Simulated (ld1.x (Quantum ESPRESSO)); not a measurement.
Np (Z = 93): excitation energies, all-electron against TM semilocal

| Property | Result |
| --- | --- |
| Element | neptunium (Np) |
| Generator | ld1.x (Quantum ESPRESSO) 7.5 |
| Type | norm-conserving Troullier–Martins (semilocal form) |
| Functional | revPBE |
| Relativity | scalar-relativistic |
| Frozen core | [Xe] 4f14 5d10 |
| Valence charge | 15 |
| Reference configuration | 5f4 6s2 6p6 6d1 7s2 7p0 |
| Partial waves | 6s (bound): rc 1.80 bohr; 6p (bound): rc 1.46 bohr; 5f (bound): rc 1.80 bohr; 6d (bound): rc 2.70 bohr |
| Local potential | the d channel |
| Core correction | a·sin(br)/r model core inside 1.15 bohr |

Occupied shells without a wave of their own: 7s. They enter only through the test configuration that unscreens the potential, and ld1.x also counts them in the model core charge.

Energies are relative to the spin-unpolarised reference configuration 5f4 6s2 6p6 6d1 7s2 7p0; without spin polarisation the order of configurations can differ from experiment. Not all tests gave a result: 2 of 7 tests not solved or not reliable. Left out of the table: 5f4 6s2 6p6 6d0 7s2 7p1 (pseudo-atom not self-consistent, printed error -1028 eV); 5f4 6s2 6p6 6d1 7s1 7p1 (solver errors, printed error -985 eV).

ld1.x takes every shell without a wave as core, so the model core holds the 7s electrons as well and exchange and correlation see them twice. This cancels in the reference configuration, but the file is broken for other ones, and its errors say nothing about a proper core correction.

```json
{"valence configuration": "5f4 6s2 6p6 6d1 7s1 7p0", "charge": "+1", "ΔE all-electron (eV)": "6.735", "error AE − PS (meV)": "-414"}
{"valence configuration": "5f4 6s2 6p6 6d1 7s0 7p0", "charge": "+2", "ΔE all-electron (eV)": "18.851", "error AE − PS (meV)": "-1240"}
{"valence configuration": "5f4 6s2 6p6 6d0 7s0 7p0", "charge": "+3", "ΔE all-electron (eV)": "37.108", "error AE − PS (meV)": "-1801"}
{"valence configuration": "5f4 6s1 6p6 6d1 7s2 7p0", "charge": "+1", "ΔE all-electron (eV)": "54.959", "error AE − PS (meV)": "-72"}
{"valence configuration": "5f3 6s2 6p6 6d2 7s2 7p0", "charge": "0", "ΔE all-electron (eV)": "3.263", "error AE − PS (meV)": "+9.5"}
```

Timing: the calculation behind this took 4 s of wall time on one thread (processor not recorded).
